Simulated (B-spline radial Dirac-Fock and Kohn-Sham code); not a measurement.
**X-ray scattering factor of Fm¹²⁺**

System: Fm¹²⁺ in the configuration [Xe] 4f14 5d10 5f6 6s2 6p2.

These are calculated numbers from a radial B-spline solver; the model is Dirac-Fock orbitals of the configuration average with a finite nucleus. f₀ is the Fourier transform of the spherical electron density, S the Waller-Hartree incoherent function, and s = sin θ/λ.

```
s (Å⁻¹)      f₀       S
      0  88.000   0.000
   0.07  87.110   0.846
   0.09  86.540   1.373
   0.11  85.842   2.004
   0.14  84.571   3.112
   0.18  82.511   4.803
   0.22  80.114   6.627
   0.28  76.091   9.399
   0.34  71.816  12.052
   0.43  65.453  15.709
   0.53  58.989  19.437
   0.67  51.437  24.329
   0.83  44.738  29.504
   1.03  38.387  35.306
   1.29  32.104  41.739
    1.6  26.185  47.600
      2  20.377  53.262
   2.49  15.949  58.964
    3.1  13.092  64.834
   3.86  10.674  70.125
   4.81   8.017  74.380
      6   5.883  77.887
   7.47   4.710  80.752
```

f₀ starts at the number of electrons, 88, and has fallen to half at s ≈ 0.85 Å⁻¹. The sum of ⟨r²⟩ over the electrons is 24.97 bohr².
